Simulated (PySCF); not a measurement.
C4H4F2O2, SMILES C=C1OC(O1)C(F)F.

Coordinates come from a B3LYP-D3(BJ)/def2-SVP optimisation. This is a generated structure with no PubChem entry under its InChIKey; it may be hypothetical. One conformer was computed; it need not be the lowest.

Level of theory: TDA-B3LYP/def2-SVPD (PySCF).

Vertical excitations. Gas-phase values at a fixed geometry. State labels are in the subgroup Cs.

Computed excitation energies, oscillator strengths and character:
| state | symmetry | energy (eV) | λ (nm) | f | main pairs |
|---|---|---|---|---|---|
| S1 | A" | 5.78 | 215 | 0.000 | HOMO→LUMO 98 % |
| S2 | A' | 6.33 | 196 | 0.034 | HOMO→LUMO+2 76 %, HOMO→LUMO+1 12 % |
| S3 | A' | 6.68 | 186 | 0.008 | HOMO→LUMO+3 88 % |
| S4 | A' | 6.87 | 180 | 0.019 | HOMO→LUMO+4 91 % |
| S5 | A' | 7.42 | 167 | 0.021 | HOMO→LUMO+5 91 % |
| S6 | A' | 7.53 | 165 | 0.580 | HOMO→LUMO+1 61 %, HOMO→LUMO+2 15 % |
| T1 | A' | 4.63 | 268 | 0 | HOMO→LUMO+1 80 %, HOMO→LUMO+2 14 % |
| T2 | A" | 5.55 | 223 | 0 | HOMO→LUMO 96 % |
Triplets are in the Tamm–Dancoff approximation.
